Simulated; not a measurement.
Reactions of AlBH$_{4}$O (`[BH2][AlH][OH]`).

Gas-phase electronic energies from the program, PBE0-D4/def2-TZVP geometries. CCSD(T)/CBS adds triple-zeta CCSD(T) − MP2 to the extrapolated MP2 energy (def2 sets, frozen cores). This one scheme is used for every species, atoms too. DFT in def2-TZVPP. No spin–orbit coupling; open shells (•) take unrestricted orbitals. Spin–orbit coupling would lower the free atoms: a little for Al, B, O. For Ge outer-core shells are correlated without core-valence functions, so the limit isn't a true one: a few kJ/mol of doubt a bond, and 10 to 20 or more in all where bonds break to atoms. Scalar relativity is left out up to krypton. One conformer a species, not always the lowest.

| reaction | CCSD(T)/CBS(def2) (kJ/mol) |
| --- | --- |
| `[BH2][AlH][OH]` + `COCF` → `CO[CH2][AlH][OH]` + `BF` | -198 |
| `[BH2][AlH][OH]` + `O[SiH3]` → `[BH2][AlH][O][SiH3]` + H₂O | ? |
| `[BH2][AlH][OH]` + `CN([SiH3])[SiH2]O` → `[BH2][AlH][N](C)[SiH3]` + `O[SiH2]O` | 2 |
| `[BH2][AlH][OH]` + `N=CO` → `BOC=N` + `[OH][AlH2]` | -143 |
| `[BH2][AlH][OH]` + `[OH][GeH2][F]` → `B[O][GeH2][F]` + `[OH][AlH2]` | -169 |
| `[BH2][AlH][OH]` + `BCBN` → `BBN` + `B[CH2][AlH][OH]` | -33 |
| `[BH2][AlH][OH]` + H₂O → `BO` + `[OH][AlH2]` | -171 |
| `[BH2][AlH][OH]` → Al• + B• + 4 H• + O• | ? |
| `[BH2][AlH][OH]` + `BNC` → `BN(B)C` + `[OH][AlH2]` | -129 |
| `[BH2][AlH][OH]` + CH₃NH₂ → `C[NH][AlH][OH]` + BH₃ | ? |

Fill in the missing values. (Best estimate.)

Computed: `[BH2][AlH][OH]` + `O[SiH3]` → `[BH2][AlH][O][SiH3]` + H₂O: -25.5 kJ/mol; `[BH2][AlH][OH]` → Al• + B• + 4 H• + O•: +2211.7 kJ/mol; `[BH2][AlH][OH]` + CH₃NH₂ → `C[NH][AlH][OH]` + BH₃: -118.7 kJ/mol.

Largest T1 diagnostic: 0.018, for Al•.

Wall-clock times of runs on species here (3 to 14 atoms): PBE0-D4/def2-TZVPP single point (24 runs), 0.2 to 10 s each on 2 to 4 threads, plus one NVIDIA H100 GPU for one of the runs; PBE0-D4/def2-TZVP vibrational analysis (22 runs), 0.8 s to 2.4 min each on 2 to 4 threads. They ran on various AMD EPYC, Arm Neoverse and Intel Xeon processors (where recorded). Some hosts and some GPUs were shared, so the times are rough. The program was a development build.
